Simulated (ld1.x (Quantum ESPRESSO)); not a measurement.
# PBE TM dataset for actinium, fully relativistic all-electron reference.

The input file (ld1.x (Quantum ESPRESSO) 7.5):

```
&input
   title='Ac', zed=89., rel=2, dft='PBE', iswitch=3,
   config='[Rn] 5f-2 6d1 7s2 7p0', rel_dist='average',
   nld=7, rlderiv=3.35, eminld=-3.0, emaxld=5.0, deld=0.02
 /
 &inputp
   pseudotype=2, tm=.true., lloc=2,
   nlcc=.false.,
   file_pseudopw='Ac.UPF', file_wfcaegen='ae.wfc', file_wfcncgen='nc.wfc', file_beta='beta', file_chi='chi'
 /
4
7S  1  0   2.00   0.00  2.90  2.90  0.0
6P  2  1   6.00   0.00  2.80  2.80  0.0
5F  4  3  -2.00   0.35  2.40  2.40  0.0
6D  3  2   1.00   0.00  3.10  3.10  0.0
 &test
   configts(1)='6p6 6d1 7s2 7p0'
 /
```

Command:

```bash
ld1.x < Ac.in > Ac.out
```

The program printed (shortened: banner, matrices, multipoles, cross overlaps and the repeated all-electron block are left out):

```
Program LD1 v.7.5
 classical turning point too close to mesh           7           0          -1
 classical turning point too close to mesh           7           1           1
 classical turning point too close to mesh           7           1          -2
     --------------------------- All-electron run ----------------------------

     Ac
     dirac relativistic calculation

     atomic number is 89.00
     dft =PBE   lsd =0 sic =0 latt =0  beta=0.20 tr2=1.0E-14
     Exchange-correlation= PBE
                           (   1   4   3   4   0   0   0)
     mesh =1289 r(mesh) = 100.62127 a.u. xmin = -7.00 dx = 0.01250
     1 Ry =  13.60569312 eV, c = 137.03599908

     n l j   nl                  e(Ry)          e(Ha)          e(eV)
     Spin orbit split results
     1 0 0.5 1S 1( 2.00)     -7856.3493     -3928.1746   -106891.0775
     2 0 0.5 2S 1( 2.00)     -1448.7226      -724.3613    -19710.8747
     2 1 0.5 2P 1( 2.00)     -1395.0982      -697.5491    -18981.2778
     2 1 1.5 2P 1( 4.00)     -1156.1222      -578.0611    -15729.8444
     3 0 0.5 3S 1( 2.00)      -361.1670      -180.5835     -4913.9272
     3 1 0.5 3P 1( 2.00)      -336.8969      -168.4484     -4583.7155
     3 1 1.5 3P 1( 4.00)      -282.3259      -141.1630     -3841.2402
     4 0 0.5 4S 1( 2.00)       -89.7161       -44.8580     -1220.6492
     4 1 0.5 4P 1( 2.00)       -78.9106       -39.4553     -1073.6340
     4 1 1.5 4P 1( 4.00)       -64.9323       -32.4662      -883.4496
     3 2 1.5 3D 1( 4.00)      -243.5678      -121.7839     -3313.9083
     3 2 2.5 3D 1( 6.00)      -232.3164      -116.1582     -3160.8263
     5 0 0.5 5S 1( 2.00)       -19.2227        -9.6113      -261.5378
     5 1 0.5 5P 1( 2.00)       -15.1625        -7.5812      -206.2963
     5 1 1.5 5P 1( 4.00)       -12.0287        -6.0143      -163.6585
     4 2 1.5 4D 1( 4.00)       -47.6267       -23.8134      -647.9947
     4 2 2.5 4D 1( 6.00)       -45.0370       -22.5185      -612.7591
     6 0 0.5 6S 1( 2.00)        -2.9654        -1.4827       -40.3464
     5 2 1.5 5D 1( 4.00)        -6.1258        -3.0629       -83.3459
     5 2 2.5 5D 1( 6.00)        -5.6724        -2.8362       -77.1768
     4 3 2.5 4F 1( 6.00)       -22.3620       -11.1810      -304.2512
     4 3 3.5 4F 1( 8.00)       -21.7098       -10.8549      -295.3772
     6 1 0.5 6P 1( 2.00)        -1.8428        -0.9214       -25.0722
     6 1 1.5 6P 1( 4.00)        -1.3502        -0.6751       -18.3706
     6 2 1.5 6D 1( 0.40)        -0.1821        -0.0911        -2.4777
     6 2 2.5 6D 1( 0.60)        -0.1544        -0.0772        -2.1009
     7 0 0.5 7S 1( 2.00)        -0.2902        -0.1451        -3.9478
     7 1 0.5 7P 1( 0.00)        -0.1150        -0.0575        -1.5642
     7 1 1.5 7P 1( 0.00)        -0.0787        -0.0394        -1.0712
     Averaged results
     1 0     1S 1( 2.00)     -7856.3493     -3928.1746   -106891.0775
     2 0     2S 1( 2.00)     -1448.7226      -724.3613    -19710.8747
     2 1     2P 1( 6.00)     -1235.7809      -617.8904    -16813.6556
     3 0     3S 1( 2.00)      -361.1670      -180.5835     -4913.9272
     3 1     3P 1( 6.00)      -300.5163      -150.2581     -4088.7320
     4 0     4S 1( 2.00)       -89.7161       -44.8580     -1220.6492
     4 1     4P 1( 6.00)       -69.5918       -34.7959      -946.8444
     3 2     3D 1(10.00)      -236.8170      -118.4085     -3222.0591
     5 0     5S 1( 2.00)       -19.2227        -9.6113      -261.5378
     5 1     5P 1( 6.00)       -13.0733        -6.5366      -177.8711
     4 2     4D 1(10.00)       -46.0729       -23.0364      -626.8533
     6 0     6S 1( 2.00)        -2.9654        -1.4827       -40.3464
     5 2     5D 1(10.00)        -5.8538        -2.9269       -79.6444
     4 3     4F 1(14.00)       -21.9893       -10.9947      -299.1803
     6 1     6P 1( 6.00)        -1.5144        -0.7572       -20.6044
     6 2     6D 1( 1.00)        -0.1655        -0.0827        -2.2516
     7 0     7S 1( 2.00)        -0.2902        -0.1451        -3.9478
     7 1     7P 1( 0.00)        -0.0908        -0.0454        -1.2355

     final scf error:  4.6E-15 reached in  34 iterations

     Etot =  -51572.182555 Ry,  -25786.091278 Ha, -701675.289533 eV

     Ekin =   62207.023073 Ry,   31103.511536 Ha,  846369.666022 eV
     Encl = -132253.521064 Ry,  -66126.760532 Ha,-1799400.822029 eV
     Eh   =   19375.442081 Ry,    9687.721041 Ha,  263616.319082 eV
     Exc  =    -901.126646 Ry,    -450.563323 Ha,  -12260.452608 eV

     normalization and overlap integrals

     s(1S/1S) =  1.000000  <r> =   0.0143  <r2> =    0.0003  r(max) =   0.0086
     s(2S/2S) =  1.000000  <r> =   0.0594  <r2> =    0.0042  r(max) =   0.0510
     s(2P/2P) =  1.000000  <r> =   0.0483  <r2> =    0.0030  r(max) =   0.0373
     s(2P/2P) =  1.000000  <r> =   0.0581  <r2> =    0.0041  r(max) =   0.0456
     s(3S/3S) =  1.000000  <r> =   0.1545  <r2> =    0.0275  r(max) =   0.1439
     s(3P/3P) =  1.000000  <r> =   0.1455  <r2> =    0.0248  r(max) =   0.1335
     s(3P/3P) =  1.000000  <r> =   0.1632  <r2> =    0.0310  r(max) =   0.1513
     s(4S/4S) =  1.000000  <r> =   0.3374  <r2> =    0.1287  r(max) =   0.3203
     s(4P/4P) =  1.000000  <r> =   0.3365  <r2> =    0.1290  r(max) =   0.3163
     s(4P/4P) =  1.000000  <r> =   0.3724  <r2> =    0.1575  r(max) =   0.3495
     s(3D/3D) =  1.000000  <r> =   0.1410  <r2> =    0.0233  r(max) =   0.1164
     s(3D/3D) =  1.000000  <r> =   0.1463  <r2> =    0.0250  r(max) =   0.1208
     s(5S/5S) =  1.000000  <r> =   0.7148  <r2> =    0.5713  r(max) =   0.6780
     s(5P/5P) =  1.000000  <r> =   0.7480  <r2> =    0.6285  r(max) =   0.6951
     s(5P/5P) =  1.000000  <r> =   0.8281  <r2> =    0.7699  r(max) =   0.7683
     s(4D/4D) =  1.000000  <r> =   0.3710  <r2> =    0.1587  r(max) =   0.3409
     s(4D/4D) =  1.000000  <r> =   0.3819  <r2> =    0.1680  r(max) =   0.3495
     s(6S/6S) =  1.000000  <r> =   1.6030  <r2> =    2.8712  r(max) =   1.4716
     s(5D/5D) =  1.000000  <r> =   0.9450  <r2> =    1.0158  r(max) =   0.8491
     s(5D/5D) =  1.000000  <r> =   0.9745  <r2> =    1.0805  r(max) =   0.8705
     s(4F/4F) =  1.000000  <r> =   0.3761  <r2> =    0.1666  r(max) =   0.3009
     s(4F/4F) =  1.000000  <r> =   0.3817  <r2> =    0.1714  r(max) =   0.3046
     s(6P/6P) =  1.000000  <r> =   1.8095  <r2> =    3.6834  r(max) =   1.6062
     s(6P/6P) =  1.000000  <r> =   2.0494  <r2> =    4.7345  r(max) =   1.7974
     s(6D/6D) =  1.000000  <r> =   3.4479  <r2> =   14.1757  r(max) =   2.5828
     s(6D/6D) =  1.000000  <r> =   3.6578  <r2> =   16.0058  r(max) =   2.7152
     s(7S/7S) =  1.000000  <r> =   4.3443  <r2> =   21.2937  r(max) =   3.7579
     s(7P/7P) =  1.000000  <r> =   5.7078  <r2> =   37.2362  r(max) =   4.7653
     s(7P/7P) =  1.000000  <r> =   6.5747  <r2> =   49.4713  r(max) =   5.3998

     ------------------------ End of All-electron run ------------------------

     --------------------- Generating NC pseudopotential ---------------------

      Generating local pot.: lloc=2, j= 1.50, matching radius rcloc =   3.1000

      Generating local pot.: lloc=2, j= 2.50, matching radius rcloc =   3.1000

     Fully relativistic calculation: |psi|^2

     Wfc 7S LC norm =  0.99996815 SC norm =  0.00003009 missing  0.00000175

     Wfc 6P LC norm =  0.99981078 SC norm =  0.00018912 missing  0.00000010

     Wfc 6P LC norm =  0.99985179 SC norm =  0.00014752 missing  0.00000069

      Wfc   7S  rcut= 2.890  Using Troullier-Martins method

      Wfc   6P  rcut= 2.819  Using Troullier-Martins method

      Wfc   6P  rcut= 2.819  Using Troullier-Martins method

      Wfc   5F  rcut= 2.426  Using Troullier-Martins method

      Wfc   5F  rcut= 2.426  Using Troullier-Martins method

     ------------------- End of pseudopotential generation -------------------

 classical turning point too close to mesh           7           0          -1
 classical turning point too close to mesh           7           1           1
 classical turning point too close to mesh           7           1          -2
     Computing logarithmic derivative in   3.33720
     Computing logarithmic derivative in   3.33720
     Computing the partial wave expansion
     R is outside the sphere for l=    0 j= 0.50
     R is outside the sphere for l=    1 j= 0.50
     R is outside the sphere for l=    1 j= 1.50
       no projector for channel:   2
       no projector for channel:   2
     R is outside the sphere for l=    3 j= 2.50
     R is outside the sphere for l=    3 j= 3.50

     ---------------------- Testing the pseudopotential ----------------------

     Ac
     dirac relativistic calculation

     atomic number is 89.00   valence charge is  9.00
     dft =PBE   lsd =0 sic =0 latt =0  beta=0.20 tr2=1.0E-14
     mesh =1289 r(mesh) = 100.62127 xmin = -7.00 dx = 0.01250

     n l  j  nl             e AE (Ry)       e PS (Ry)    De AE-PS (Ry)
     2 1 0.5 6P   1( 2.00)       -1.84277       -1.84277       -0.00000
     2 1 1.5 6P   1( 4.00)       -1.35021       -1.35021        0.00000
     3 2 1.5 6D   1( 0.40)       -0.18211       -0.16483       -0.01728  !
     3 2 2.5 6D   1( 0.60)       -0.15441       -0.16483        0.01042  !
     1 0 0.5 7S   1( 2.00)       -0.29015       -0.29015       -0.00000
     3 1 0.5 7P   1( 0.00)       -0.11496       -0.11712        0.00215
     3 1 1.5 7P   1( 0.00)       -0.07873       -0.08148        0.00275

     eps = 1.6E-15  iter = 20

     Etot =  -51572.182555 Ry,  -25786.091278 Ha, -701675.289533 eV
     Etotps =   -36.590215 Ry,     -18.295108 Ha,    -497.835238 eV

     Ekin =      10.293217 Ry,       5.146609 Ha,     140.046355 eV
     Encl =     -67.041770 Ry,     -33.520885 Ha,    -912.149750 eV
     Ehrt =      28.356155 Ry,      14.178077 Ha,     385.805142 eV
     Ecxc =      -5.395698 Ry,      -2.697849 Ha,     -73.412216 eV
     Epseu=      -2.802119 Ry,      -1.401059 Ha,     -38.124769 eV

     ---------------------- End of pseudopotential test ----------------------
```

Note: ghost state, extra bound levels that the all-electron valence spectrum of the same l lacks: s at -5.8 eV. A true bound ghost makes a file unfit for plane-wave use.

Generation and configuration tests took about 3 s on one core of a shared server CPU.

Transferability test of the new file with ld1.x, input:

```
&input
   title='Ac', zed=89., rel=2, dft='PBE', iswitch=2,
   config='[Rn] 5f-2 6d1 7s2 7p0', rel_dist='average'
 /
 &test
   file_pseudo='Ac.UPF', nconf=8,
   configts(1)='6p6 6d1 7s2 7p0',
   configts(2)='6p6 6d1 7s1 7p0',
   configts(3)='6p6 6d1 7s0 7p0',
   configts(4)='6p6 6d0 7s0 7p0',
   configts(5)='6p6 6d0 7s2 7p1',
   configts(6)='6p6 6d1 7s0 7p2',
   configts(7)='6p6 6d2 7s0 7p0',
   configts(8)='6p6 6d1 7s1.5 7p0'
 /
```

```bash
ld1.x < Ac.test.in > Ac.test.out
```

Pseudopotential blocks of its output, shortened (energy terms left out):

```
     ---------------------- Testing the pseudopotential ----------------------

     n l  j  nl             e AE (Ry)       e PS (Ry)    De AE-PS (Ry)
     2 1 0.5 6P   1( 2.00)       -1.84277       -1.84277       -0.00000
     2 1 1.5 6P   1( 4.00)       -1.35021       -1.35021        0.00000
     3 2 1.5 6D   1( 0.40)       -0.18211       -0.16483       -0.01728  !
     3 2 2.5 6D   1( 0.60)       -0.15441       -0.16483        0.01042  !
     1 0 0.5 7S   1( 2.00)       -0.29015       -0.29015       -0.00000
     3 1 0.5 7P   1( 0.00)       -0.11496       -0.11712        0.00215
     3 1 1.5 7P   1( 0.00)       -0.07873       -0.08148        0.00275

     eps = 9.6E-15  iter = 16

     Etot =  -51572.182555 Ry,  -25786.091278 Ha, -701675.289533 eV
     Etotps =   -36.590215 Ry,     -18.295108 Ha,    -497.835240 eV

     ---------------------- End of pseudopotential test ----------------------

          ---------------------- Testing the pseudopotential ----------------------

     n l  j  nl             e AE (Ry)       e PS (Ry)    De AE-PS (Ry)
     2 1 0.5 6P   1( 2.00)       -2.26600       -2.27600        0.01000  !
     2 1 1.5 6P   1( 4.00)       -1.77137       -1.77991        0.00854  !
     3 2 1.5 6D   1( 0.40)       -0.56652       -0.54997       -0.01655  !
     3 2 2.5 6D   1( 0.60)       -0.53270       -0.54997        0.01727  !
     1 0 0.5 7S   1( 1.00)       -0.63696       -0.63816        0.00120
     3 1 0.5 7P   1( 0.00)       -0.42156       -0.42744        0.00587  !
     3 1 1.5 7P   1( 0.00)       -0.36359       -0.37112        0.00752  !

     eps = 8.9E-15  iter = 37

     Etot =  -51571.722469 Ry,  -25785.861234 Ha, -701669.029736 eV
     Etotps =   -36.128762 Ry,     -18.064381 Ha,    -491.556848 eV
     dEtot_ae =       0.460087 Ry
     dEtot_ps =       0.461453 Ry,   Delta E=      -0.001367 Ry

     ---------------------- End of pseudopotential test ----------------------

          ---------------------- Testing the pseudopotential ----------------------

     n l  j  nl             e AE (Ry)       e PS (Ry)    De AE-PS (Ry)
     2 1 0.5 6P   1( 2.00)       -2.75445       -2.75031       -0.00413
     2 1 1.5 6P   1( 4.00)       -2.25439       -2.25077       -0.00362
     3 2 1.5 6D   1( 0.40)       -1.00320       -0.97591       -0.02729  !
     3 2 2.5 6D   1( 0.60)       -0.96310       -0.97591        0.01281  !
     1 0 0.5 7S   1( 0.00)       -1.02146       -1.01321       -0.00825  !
     3 1 0.5 7P   1( 0.00)       -0.76738       -0.77115        0.00377
     3 1 1.5 7P   1( 0.00)       -0.68760       -0.69584        0.00825  !

     eps = 6.7E-15  iter =  8

     Etot =  -51570.896384 Ry,  -25785.448192 Ha, -701657.790276 eV
     Etotps =   -35.305225 Ry,     -17.652612 Ha,    -480.352056 eV
     dEtot_ae =       1.286172 Ry
     dEtot_ps =       1.284990 Ry,   Delta E=       0.001181 Ry

     ---------------------- End of pseudopotential test ----------------------

          ---------------------- Testing the pseudopotential ----------------------

     n l  j  nl             e AE (Ry)       e PS (Ry)    De AE-PS (Ry)
     2 1 0.5 6P   1( 2.00)       -3.40791       -3.40186       -0.00605  !
     2 1 1.5 6P   1( 4.00)       -2.89045       -2.88508       -0.00538  !
     3 2 1.5 6D   1( 0.00)       -1.56230       -1.52698       -0.03532  !
     3 2 2.5 6D   1( 0.00)       -1.51320       -1.52698        0.01379  !
     1 0 0.5 7S   1( 0.00)       -1.49614       -1.46943       -0.02671  !
     3 1 0.5 7P   1( 0.00)       -1.19057       -1.19562        0.00506  !
     3 1 1.5 7P   1( 0.00)       -1.07917       -1.09476        0.01560  !

     eps = 2.0E-16  iter =  9

     Etot =  -51569.644864 Ry,  -25784.822432 Ha, -701640.762477 eV
     Etotps =   -34.058170 Ry,     -17.029085 Ha,    -463.385004 eV
     dEtot_ae =       2.537692 Ry
     dEtot_ps =       2.532046 Ry,   Delta E=       0.005646 Ry

     ---------------------- End of pseudopotential test ----------------------

          ---------------------- Testing the pseudopotential ----------------------

     n l  j  nl             e AE (Ry)       e PS (Ry)    De AE-PS (Ry)
     2 1 0.5 6P   1( 2.00)       -2.00506       -2.02176        0.01670  !
     2 1 1.5 6P   1( 4.00)       -1.50386       -1.51775        0.01389  !
     3 2 1.5 6D   1( 0.00)       -0.29019       -0.27496       -0.01523  !
     3 2 2.5 6D   1( 0.00)       -0.25727       -0.27496        0.01769  !
     1 0 0.5 7S   1( 2.00)       -0.37042       -0.37012       -0.00031
     3 1 0.5 7P   1( 0.33)       -0.17581       -0.17970        0.00390
     3 1 1.5 7P   1( 0.67)       -0.13040       -0.13500        0.00460

     eps = 6.4E-15  iter = 27

     Etot =  -51572.083299 Ry,  -25786.041649 Ha, -701673.939073 eV
     Etotps =   -36.491839 Ry,     -18.245920 Ha,    -496.496769 eV
     dEtot_ae =       0.099257 Ry
     dEtot_ps =       0.098376 Ry,   Delta E=       0.000881 Ry

     ---------------------- End of pseudopotential test ----------------------

          ---------------------- Testing the pseudopotential ----------------------

     n l  j  nl             e AE (Ry)       e PS (Ry)    De AE-PS (Ry)
     2 1 0.5 6P   1( 2.00)       -2.02075       -2.00830       -0.01245  !
     2 1 1.5 6P   1( 4.00)       -1.52345       -1.51230       -0.01114  !
     3 2 1.5 6D   1( 0.40)       -0.31140       -0.28456       -0.02685  !
     3 2 2.5 6D   1( 0.60)       -0.27837       -0.28456        0.00619  !
     1 0 0.5 7S   1( 0.00)       -0.38776       -0.38271       -0.00505  !
     3 1 0.5 7P   1( 0.67)       -0.19729       -0.19687       -0.00042
     3 1 1.5 7P   1( 1.33)       -0.15420       -0.15526        0.00106

     eps = 6.2E-16  iter = 15

     Etot =  -51571.762944 Ry,  -25785.881472 Ha, -701669.580426 eV
     Etotps =   -36.177755 Ry,     -18.088877 Ha,    -492.223430 eV
     dEtot_ae =       0.419612 Ry
     dEtot_ps =       0.412460 Ry,   Delta E=       0.007151 Ry

     ---------------------- End of pseudopotential test ----------------------

          ---------------------- Testing the pseudopotential ----------------------

     n l  j  nl             e AE (Ry)       e PS (Ry)    De AE-PS (Ry)
     2 1 0.5 6P   1( 2.00)       -2.18336       -2.18108       -0.00228
     2 1 1.5 6P   1( 4.00)       -1.69492       -1.69283       -0.00209
     3 2 1.5 6D   1( 0.80)       -0.51279       -0.49242       -0.02037  !
     3 2 2.5 6D   1( 1.20)       -0.48122       -0.49242        0.01120  !
     1 0 0.5 7S   1( 0.00)       -0.59606       -0.59592       -0.00014
     3 1 0.5 7P   1( 0.00)       -0.39033       -0.39323        0.00290
     3 1 1.5 7P   1( 0.00)       -0.33755       -0.34189        0.00434

     eps = 1.9E-15  iter = 11

     Etot =  -51571.625931 Ry,  -25785.812965 Ha, -701667.716265 eV
     Etotps =   -36.032521 Ry,     -18.016260 Ha,    -490.247423 eV
     dEtot_ae =       0.556625 Ry
     dEtot_ps =       0.557694 Ry,   Delta E=      -0.001069 Ry

     ---------------------- End of pseudopotential test ----------------------

          ---------------------- Testing the pseudopotential ----------------------

     n l  j  nl             e AE (Ry)       e PS (Ry)    De AE-PS (Ry)
     2 1 0.5 6P   1( 2.00)       -2.04502       -2.05422        0.00920  !
     2 1 1.5 6P   1( 4.00)       -1.55179       -1.55955        0.00776  !
     3 2 1.5 6D   1( 0.40)       -0.36688       -0.35136       -0.01552  !
     3 2 2.5 6D   1( 0.60)       -0.33614       -0.35136        0.01521  !
     1 0 0.5 7S   1( 1.50)       -0.45840       -0.46012        0.00172
     3 1 0.5 7P   1( 0.00)       -0.26268       -0.26708        0.00440
     3 1 1.5 7P   1( 0.00)       -0.21527       -0.22058        0.00531  !

     eps = 9.3E-15  iter = 38

     Etot =  -51571.995906 Ry,  -25785.997953 Ha, -701672.750044 eV
     Etotps =   -36.403046 Ry,     -18.201523 Ha,    -495.288670 eV
     dEtot_ae =       0.186649 Ry
     dEtot_ps =       0.187169 Ry,   Delta E=      -0.000520 Ry

     ---------------------- End of pseudopotential test ----------------------
```
